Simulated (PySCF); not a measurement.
C5H4BrOP3.
Numbering: `[CH3:1][C:2](=[O:3])[c:4]1[p:5][cH:6][p:7][c:8]([Br:9])[p:10]1` (hydrogens: H11, H12, H13 on C1; H14 on C6)

All values: PBE0/pcSseg-1 and PBE0/def2-SVPD (PySCF, non-relativistic), on one gas-phase PBE0-D3(BJ)/def2-SVP geometry that isn't relaxed in the solvent. The solvent is an IEF-PCM continuum (van der Waals radii × 1.2). Only the electrostatic response of the medium enters. Spin–orbit coupling is left out although an atom past zinc is present.

Gas phase at PBE0/pcSseg-1: HOMO -7.47 eV, LUMO -3.41 eV, dipole 3.31 D.

Problem. What does the continuum do to the energy, the frontier levels and the dipole at PBE0/pcSseg-1 in tetrahydrofuran and water?

Solution. 
```json
{"solvent": "tetrahydrofuran", "ε": "7.426", "E(solvent) − E(gas) (kcal/mol)": "-4.85", "polarisation term (kcal/mol)": "-5.77", "distortion of the solute (kcal/mol)": "0.92", "HOMO (eV)": "-7.36", "LUMO (eV)": "-3.26", "dipole (D)": "4.75"}
{"solvent": "water", "ε": "78.36", "E(solvent) − E(gas) (kcal/mol)": "-6.09", "polarisation term (kcal/mol)": "-7.61", "distortion of the solute (kcal/mol)": "1.52", "HOMO (eV)": "-7.34", "LUMO (eV)": "-3.24", "dipole (D)": "5.19"}
```

The first energy column is the sum of the next two and covers electrostatics alone. From tetrahydrofuran to water the lowering changes by a factor 1.25, Onsager's factor (ε − 1)/(2ε + 1) by 1.21 and ε itself by 10.6.

Problem. Which radius a makes the point-dipole formula ΔE = −[(ε − 1)/(2ε + 1)]·μ²/a³ give the value in water, with the gas-phase dipole?

Solution. μ = 1.303 au and |ΔE| = 0.00970 Eh give a = 2.33 Å; the farthest nucleus lies 4.58 Å from the centroid of the nuclei, so such a sphere wouldn't even hold the nuclei. The formula assumes a rigid point dipole at the centre of a sphere.

Problem. Which IAO charges (PBE0/pcSseg-1) respond most in tetrahydrofuran (means over atoms taken as equivalent)?

Solution. 
```tsv
atoms	environment	gas (e)	solvent (e)	change
O3	ketone oxygen	-0.405	-0.444	-0.039
P10	phosphorus bonded to 2 C	+0.528	+0.507	-0.021
P5	phosphorus bonded to 2 C	+0.448	+0.468	+0.020
H14	aromatic hydrogen	+0.186	+0.200	+0.014
Br9	aryl bromine	+0.053	+0.041	-0.012
C2	ketone carbonyl carbon	+0.382	+0.394	+0.012
H11/H12/H13	methyl hydrogen	+0.168	+0.174	+0.006
C6	aromatic CH carbon	-0.639	-0.634	+0.005
P7	phosphorus bonded to 2 C	+0.491	+0.495	+0.004
C1	methyl carbon next to a carbonyl	-0.471	-0.474	-0.003
C4	substituted aromatic carbon	-0.530	-0.528	+0.002
C8	aromatic C–Br carbon	-0.545	-0.546	-0.001
```

Problem. Which Mayer bond orders change most in tetrahydrofuran?

Solution. 
```tsv
bond	length (Å)	gas	solvent	change
C2–O3	1.211	1.998	1.962	-0.036
C8–P10	1.740	1.203	1.219	+0.016
C8–Br9	1.905	1.038	1.023	-0.015
C1–C2	1.507	1.039	1.053	+0.014
C2–C4	1.515	0.936	0.946	+0.010
C6–P7	1.723	1.318	1.327	+0.009
C6–H14	1.099	0.926	0.918	-0.008
C1–H11	1.101	0.932	0.926	-0.006
```

Gas phase at PBE0/def2-SVPD: HOMO -7.46 eV, LUMO -3.41 eV, dipole 3.39 D.

Problem. What does the continuum do to the energy, the frontier levels and the dipole at PBE0/def2-SVPD in tetrahydrofuran?

Solution. 
```csv
solvent,ε,E(solvent) − E(gas) (kcal/mol),polarisation term (kcal/mol),distortion of the solute (kcal/mol),HOMO (eV),LUMO (eV),dipole (D)
tetrahydrofuran,7.426,-4.92,-5.96,1.04,-7.35,-3.28,4.94
```

Problem. How does the static polarisability (PBE0/def2-SVPD, frozen core, with the continuum's full static response) change?

Solution. 
```
         medium  isotropic (au)  principal values (au)  ⟨r²⟩ of the electrons (bohr²)
            gas           163.8     93.0, 174.0, 224.5                         3368.9
tetrahydrofuran           235.4    129.6, 259.7, 316.9                         3368.6
```

The isotropic value in tetrahydrofuran is 1.44 times the gas-phase one; no cavity-field correction is applied. ⟨r²⟩ is taken about the centre of nuclear charge.

Shape of the structure used: `[CH3:1][C:2](=[O:3])[c:4]1[p:5][cH:6][p:7][c:8]([Br:9])[p:10]1`: C1–C2–C4–P5 3°.

Wall times with 14 atoms in the input: PBE0/pcSseg-1 NMR shielding (3 runs), 46 to 66 s each; TDDFT PBE0/def2-SVPD (2 runs), 59 s to 10 min each. They ran on one thread of Arm Neoverse V2. The times give a sense of scale, and aren't a controlled comparison. The hosts were shared, so the times are rough.
